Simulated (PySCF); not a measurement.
29Si chemical shifts

In vacuum, one computed conformer, one averaged value for each set of equivalent atoms, relativity neglected. NMR shieldings at PBE0/pcSseg-1/GIAO; geometry: GFN2-xTB; PySCF.

Shieldings were converted by a linear fit to measured shifts: 29Si (scatter 8.9 ppm rms, 25.8 ppm with the 6 outliers that the fit left out vs TMS, solution or neat liquid). A few per cent of atoms miss by over 2 rms, more outside the fitted compound classes.

Task: Give the 29Si shifts of `C=N[SiH2]S[SiH3]`, `[SiH3]S[SiH2][C@@H]1CCO1`, `C#CCN[SiH2]C(F)F`, `[SiH3]O[SiH2]NCC1CC1`, `CC#C[Si]1(CC)CSC1`.

Result: 
| compound | environment | δ (ppm) |
| --- | --- | --- |
| [CH2:1]=[N:2][SiH2:3][S:4][SiH3:5] | Si3: silicon bonded to N, S, 2 H | -31.0 |
| [CH2:1]=[N:2][SiH2:3][S:4][SiH3:5] | Si5: silicon bonded to S, 3 H | -54.1 |
| [SiH3:1][S:2][SiH2:3][C@@H:4]1[CH2:5][CH2:6][O:7]1 | Si3: silicon bonded to C, S, 2 H | -31.2 |
| [SiH3:1][S:2][SiH2:3][C@@H:4]1[CH2:5][CH2:6][O:7]1 | Si1: silicon bonded to S, 3 H | -53.1 |
| C#CCN[SiH2]C(F)F | silicon bonded to C, N, 2 H | -29.3 |
| [SiH3:1][O:2][SiH2:3][NH:4][CH2:5][CH:6]1[CH2:7][CH2:8]1 | Si3: silicon bonded to N, O, 2 H | -38.4 |
| [SiH3:1][O:2][SiH2:3][NH:4][CH2:5][CH:6]1[CH2:7][CH2:8]1 | Si1: silicon bonded to O, 3 H | -44.5 |
| CC#C[Si]1(CC)CSC1 | silicon bonded to 4 C, in a 4-membered ring | -9.1 |

Task: Order these by 29Si shift, lowest first.
A. CC#C/C=C/[SiH2]SCC
B. CCC[SiH2]c1cccs1
C. C#C[C@](C)([SiH2]C)C(C)=S

Result: B (-45.3 ppm, silicon bonded to 2 C, 2 H), A (-32.1 ppm, silicon bonded to C, S, 2 H), C (-6.9 ppm, silicon bonded to 2 C, 2 H).

Cost: 8 timed runs behind this (PBE0/pcSseg-1 NMR shielding; inputs of 12 to 21 atoms) took 45 s to 1.8 min of wall time each (median 66 s), on one thread of various Arm Neoverse and Intel Xeon processors. The hosts were shared, so the times are rough.
